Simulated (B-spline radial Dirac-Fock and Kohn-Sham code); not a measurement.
Calculated with an atomic code on a B-spline grid, using Dirac-Fock ΔSCF + Breit + QED. Free atoms and ions in their tabulated ground configurations, energies from the vacuum level.

Q: Order these levels by binding energy, lowest first.
A. Rf 6s
B. Cm²⁺ 6s
C. Er⁵⁺ 5p
D. Lu 5p1/2
E. Tc²⁺ 4s
F. Bk⁴⁺ 6p1/2

A: D (41.00 eV), B (74.60 eV), F (80.93 eV), A (86.34 eV), C (93.55 eV), E (103.3 eV).
